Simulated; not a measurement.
Task: Neutral plutonium, 94 electrons, occupied as [Rn] 5f6 7s1 6f1 (not the ground configuration). Method: Dirac Kohn-Sham, PBEsol, spin-unpolarised, spherical densities, finite nucleus; open shells fill j = l - 1/2 first; Fermi nuclear charge, rms radius 5.8948 fm; computed with a radial shooting solver on a logarithmic mesh with Libxc functionals.

Spin-orbit splittings of the eigenvalues, e(l+1/2) - e(l-1/2), with zeta = 2 splitting/(2l+1) and mean radii in bohr:

shell  occ.  splitting (eV)  zeta (eV)  <r> j=l-1/2  <r> j=l+1/2
2p        6            4259       2839      0.04414      0.05464
3p        6           986.7      657.8       0.1337       0.1525
3d       10           197.9      79.17       0.1313       0.1369
4p        6           260.1      173.4       0.3070       0.3441
4d       10               ?          ?       0.3399       0.3509
4f       14           12.62      3.606       0.3380       0.3433
5p        6           63.25      42.17       0.6641       0.7439
5d       10           9.391      3.757       0.8289       0.8573
5f        6           1.004     0.2868        1.403        1.464
6p        6           9.838      6.558        1.596        1.854
6f        1       0.0005108  0.0001459        17.09        17.11

Estimate the 4d splitting.

Result: 47.54 eV (zeta = 19.02 eV).

Timing: the calculation behind this took 0.18 s of wall time on one thread (processor not recorded).
